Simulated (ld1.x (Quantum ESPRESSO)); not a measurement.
# u(r) = r·R(r): atom against pseudo-atom (Np)

Columns: radius, all-electron u(r) and pseudo u(r) of the 6s shell (level -50.18 eV) of neptunium in the configuration [Xe] 4f14 5d10 5f4 6s2 6p6 6d1 7s2 7p0; LDA (PZ), scalar-relativistic, RRKJ scheme, ld1.x (Quantum ESPRESSO) 7.5.

```json
{"r (bohr)": "0.145", "all-electron": "0.1123", "pseudo": "-0.0549"}
{"r (bohr)": "0.290", "all-electron": "-0.3011", "pseudo": "-0.1290"}
{"r (bohr)": "0.435", "all-electron": "0.3969", "pseudo": "-0.2346"}
{"r (bohr)": "0.580", "all-electron": "0.5306", "pseudo": "-0.3723"}
{"r (bohr)": "0.725", "all-electron": "0.1304", "pseudo": "-0.5303"}
{"r (bohr)": "0.870", "all-electron": "-0.3716", "pseudo": "-0.6880"}
{"r (bohr)": "1.015", "all-electron": "-0.7488", "pseudo": "-0.8221"}
{"r (bohr)": "1.160", "all-electron": "-0.9534", "pseudo": "-0.9128"}
{"r (bohr)": "1.305", "all-electron": "-1.0151", "pseudo": "-0.9492"}
{"r (bohr)": "1.450", "all-electron": "-0.9809", "pseudo": "-0.9307"}
{"r (bohr)": "1.595", "all-electron": "-0.8927", "pseudo": "-0.8667"}
{"r (bohr)": "1.740", "all-electron": "-0.7801", "pseudo": "-0.7716"}
{"r (bohr)": "1.885", "all-electron": "-0.6626", "pseudo": "-0.6619"}
{"r (bohr)": "2.030", "all-electron": "-0.5511", "pseudo": "-0.5519"}
{"r (bohr)": "2.175", "all-electron": "-0.4511", "pseudo": "-0.4514"}
{"r (bohr)": "2.320", "all-electron": "-0.3648", "pseudo": "-0.3648"}
{"r (bohr)": "2.465", "all-electron": "-0.2923", "pseudo": "-0.2923"}
{"r (bohr)": "2.610", "all-electron": "-0.2323", "pseudo": "-0.2323"}
{"r (bohr)": "2.755", "all-electron": "-0.1836", "pseudo": "-0.1836"}
{"r (bohr)": "2.900", "all-electron": "-0.1443", "pseudo": "-0.1443"}
{"r (bohr)": "3.045", "all-electron": "-0.1130", "pseudo": "-0.1130"}
{"r (bohr)": "3.190", "all-electron": "-0.0882", "pseudo": "-0.0882"}
{"r (bohr)": "3.335", "all-electron": "-0.0685", "pseudo": "-0.0685"}
{"r (bohr)": "3.480", "all-electron": "-0.0532", "pseudo": "-0.0532"}
{"r (bohr)": "3.625", "all-electron": "-0.0412", "pseudo": "-0.0412"}
{"r (bohr)": "3.770", "all-electron": "-0.0318", "pseudo": "-0.0318"}
```

Task: How many radial nodes do the two functions have?

Result: The all-electron 6s function has n − l − 1 = 5 (the table is too coarse to show those close to the nucleus); the pseudo-wave has 0, since the states of the same l below it are removed with the core.

Task: At about which radius was the pseudo-wave matched?

Result: 2.30 bohr, where the columns begin to agree (steps of 0.14 bohr).

Task: Where does each function peak?

Result: Outermost all-electron maximum near 1.30 bohr, pseudo maximum near 1.30 bohr (to the table’s step).

Task: Is the pseudo-wave norm-conserving?

Result: Yes: the RRKJ scheme keeps the norm inside the radius equal to the all-electron one, which fixes the energy derivative of the logarithmic derivative at the level.

The calculation behind this needed 4.7 s on one thread (processor not recorded).
